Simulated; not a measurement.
The same group exchange along the group Mg, Zn, Cd.

Calculated with an electronic-structure code (gas phase, PBE0-D4/def2-TZVP geometries, no zero-point term in ΔE). CCSD(T)/CBS adds triple-zeta CCSD(T) − MP2 to the extrapolated MP2 energy (def2 sets, frozen cores). This one scheme is used for every species. Functionals use def2-TZVPP. def2 core potentials past Kr. For Cd, Mg outer-core shells are correlated without core-valence functions, which leaves a few kJ/mol of doubt a bond. Scalar relativity is left out up to krypton. One conformer a species, not always the lowest.

```tsv
reaction	CCSD(T)/CBS(def2) (kJ/mol)
`C[O][Mg][Cl]` + `CCl` → `[Cl][Mg][Cl]` + `COC`	-64
`C[O][Zn][Cl]` + `CCl` → `[Cl][Zn][Cl]` + `COC`	-90
`C[O][Cd][Cl]` + `CCl` → `[Cl][Cd][Cl]` + `COC`	?
```

**Question.** Fill in the missing values. (Estimate.)

**Answer.** The program gave: `C[O][Cd][Cl]` + `CCl` → `[Cl][Cd][Cl]` + `COC`: -110.2 kJ/mol.

Largest T1 diagnostic: 0.016, for `C[O][Cd][Cl]`.

Wall times of runs on species here: PBE0-D4/def2-TZVP vibrational analysis (8 runs), 5.5 s to 1.8 min each. They ran on 2 to 4 threads of various AMD EPYC, Arm Neoverse and Intel Xeon processors (where recorded). Some shared hosts; development build.
